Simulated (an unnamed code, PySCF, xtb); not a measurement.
Gas-phase reaction 5 R1 + R2 → P1 + P2 + P3 + 3 P4, each structure at its B3LYP-D3(BJ)/def2-SVP stationary point, reached from a drawn start (curvature not checked).
R1: H2 (SMILES [H][H]), charge 0, multiplicity 1.
P1: H2O (SMILES O), charge 0, multiplicity 1.
P2: HCl (SMILES Cl), charge 0, multiplicity 1.
P3, NH3 (SMILES N) (charge 0, multiplicity 1):
```csv
atom,x (Å),y (Å),z (Å)
N,0.0000,0.0000,0.3063
H,0.0000,0.9375,-0.1021
H,0.8119,-0.4688,-0.1021
H,-0.8119,-0.4688,-0.1021
```
P4: SiH4 (SMILES [SiH4]), charge 0, multiplicity 1.
R2: ClH8NOSi3 (SMILES [SiH3]N[SiH](Cl)O[SiH3]), charge 0, multiplicity 1.

| level | reaction energy (kcal/mol) | minus MP2/CBS(cc-pV(T+d)Z, cc-pV(Q+d)Z) + ΔCCSD(T)/cc-pV(T+d)Z |
|---|---|---|
| GFN1-xTB | 67.57 | -9.13 |
| GFN2-xTB | 53.64 | -23.06 |
| HF/cc-pV(D+d)Z | 47.77 | -28.93 |
| HF/cc-pV(T+d)Z | 64.80 | -11.90 |
| HF/cc-pV(Q+d)Z | 64.74 | -11.96 |
| SVWN5/def2-TZVPP | 70.15 | -6.55 |
| PBE/def2-TZVPP | 64.40 | -12.30 |
| PBE-D3(BJ)/def2-TZVPP | 69.32 | -7.38 |
| PBE-D4/def2-TZVPP | 70.59 | -6.11 |
| BLYP/def2-TZVPP | 64.81 | -11.89 |
| BLYP-D3(BJ)/def2-TZVPP | 75.93 | -0.77 |
| BLYP-D4/def2-TZVPP | 77.38 | 0.68 |
| r2SCAN/def2-TZVPP | 76.74 | 0.04 |
| r2SCAN-D3(BJ)/def2-TZVPP | 78.49 | 1.79 |
| r2SCAN-D4/def2-TZVPP | 78.42 | 1.72 |
| B3LYP/def2-TZVPP | 65.89 | -10.81 |
| B3LYP-D3(BJ)/def2-TZVPP | 75.27 | -1.43 |
| B3LYP-D4/def2-TZVPP | 75.85 | -0.85 |
| PBE0/def2-TZVPP | 64.44 | -12.26 |
| PBE0-D3(BJ)/def2-TZVPP | 69.35 | -7.35 |
| PBE0-D4/def2-TZVPP | 69.92 | -6.78 |
| M06-2X/def2-TZVPP | 86.30 | 9.60 |
| wB97X-V/def2-TZVPP | 73.13 | -3.57 |
| wB97M-V/def2-TZVPP | 75.66 | -1.04 |
| MP2/cc-pV(D+d)Z | 66.69 | -10.00 |
| MP2/cc-pV(T+d)Z | 84.30 | 7.60 |
| MP2/cc-pV(Q+d)Z | 85.23 | 8.53 |
| MP2/CBS(cc-pV(T+d)Z, cc-pV(Q+d)Z) | 85.95 | 9.25 |
| SCS-MP2/cc-pV(D+d)Z | 62.35 | -14.35 |
| SCS-MP2/cc-pV(T+d)Z | 79.43 | 2.73 |
| SCS-MP2/cc-pV(Q+d)Z | 80.24 | 3.54 |
| CCSD/cc-pV(D+d)Z | 54.09 | -22.61 |
| CCSD/cc-pV(T+d)Z | 71.75 | -4.95 |
| CCSD(T)/cc-pV(D+d)Z | 56.55 | -20.15 |
| CCSD(T)/cc-pV(T+d)Z | 75.05 | -1.65 |
| MP2/CBS(cc-pV(T+d)Z, cc-pV(Q+d)Z) + ΔCCSD(T)/cc-pV(T+d)Z | 76.70 | 0.00 |

 The comparison column counts from a level with limits of its own.

P less R. No zero-point or thermal terms. One arrangement of each flexible species, with no search for the lowest.

Frozen-core correlation throughout. CBS(a, b) extrapolates the correlation energy as X⁻³ and adds the Hartree–Fock energy of set b.

Run with the unnamed code; PySCF for M06-2X and the D3/D4 terms; xtb for the GFN methods. All values are computed, each at the level named.
